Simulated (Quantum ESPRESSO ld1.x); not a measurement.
Values are calculated unless marked as measured or tabulated.
All-electron atom: the californium ion Cf+ in [Rn] 5f9 7s2 (not the ground configuration).

Code: ld1.x of Quantum ESPRESSO 7.5. Model: scalar-relativistic Kohn-Sham, LDA (Slater exchange, Perdew-Wang correlation), spin-polarised, spherical densities, point nucleus; open shells are filled with parallel spins first.

Energy parts (eV):
| part | energy |
|---|---|
| total | -896057.1 |
| kinetic | 1088043.6 |
| electron-nucleus | -2299346.1 |
| Hartree | 329234.2 |
| exchange-correlation | -13988.7 |

Orbitals (lengths in bohr, moments of r in powers of bohr; r(90%) holds 90 % of the orbital's charge):
| orbital | occ. | eigenvalue (eV) | <r^4> | r(90%) |
|---|---|---|---|---|
| 1s down | 1 | -135750 | 1.381e-07 | 0.0231 |
| 1s up | 1 | -135750 | 1.381e-07 | 0.0231 |
| 2s up | 1 | -26026.4 | 0.00001831 | 0.0814 |
| 2s down | 1 | -26026.4 | 0.00001831 | 0.0814 |
| 2p up | 3 | -21074.6 | 0.00001796 | 0.0809 |
| 2p down | 3 | -21074.6 | 0.00001796 | 0.0809 |
| 3s up | 1 | -6711.03 | 0.0006451 | 0.197 |
| 3s down | 1 | -6710.38 | 0.0006450 | 0.197 |
| 3p up | 3 | -5358.42 | 0.0008133 | 0.210 |
| 3p down | 3 | -5357.74 | 0.0008132 | 0.210 |
| 3d up | 5 | -4305.74 | 0.0006335 | 0.198 |
| 3d down | 5 | -4305.19 | 0.0006334 | 0.198 |
| 4s up | 1 | -1779.97 | 0.01263 | 0.413 |
| 4s down | 1 | -1779.49 | 0.01263 | 0.413 |
| 4p up | 3 | -1339.80 | 0.01823 | 0.453 |
| 4p down | 3 | -1339.35 | 0.01822 | 0.453 |
| 4d up | 5 | -939.419 | 0.02247 | 0.479 |
| 4d down | 5 | -938.925 | 0.02244 | 0.479 |
| 4f up | 7 | -529.138 | 0.02341 | 0.485 |
| 4f down | 7 | -528.452 | 0.02334 | 0.485 |
| 5s up | 1 | -416.917 | 0.2094 | 0.829 |
| 5s down | 1 | -414.862 | 0.2081 | 0.828 |
| 5p up | 3 | -276.532 | 0.3544 | 0.947 |
| 5p down | 3 | -273.994 | 0.3523 | 0.946 |
| 5d up | 5 | -140.816 | 0.6876 | 1.12 |
| 5d down | 5 | -137.922 | 0.6862 | 1.12 |
| 6s up | 1 | -69.4978 | 4.857 | 1.82 |
| 6s down | 1 | -66.9689 | 5.023 | 1.84 |
| 6p up | 3 | -35.9878 | 12.71 | 2.32 |
| 6p down | 3 | -34.1823 | 13.60 | 2.36 |
| 5f up | 7 | -17.5828 | 5.069 | 1.80 |
| 5f down | 2 | -14.8357 | 6.049 | 1.86 |
| 7s up | 1 | -11.1994 | 226.7 | 4.79 |
| 7s down | 1 | -10.8970 | 242.7 | 4.88 |

The highest occupied level is 7s down at -10.897 eV. The density falls to 0.001 e/bohr^3 at r = 4.71 bohr. Summed over all electrons, <r^2> = 75.41 bohr^2, which gives a Langevin (diamagnetic) susceptibility term of -59.7 x 10^-6 cm^3/mol. Spin moment in Bohr magnetons: 5.

Run time: the calculation behind this needed 1.1 s of wall time on one thread (processor not recorded).
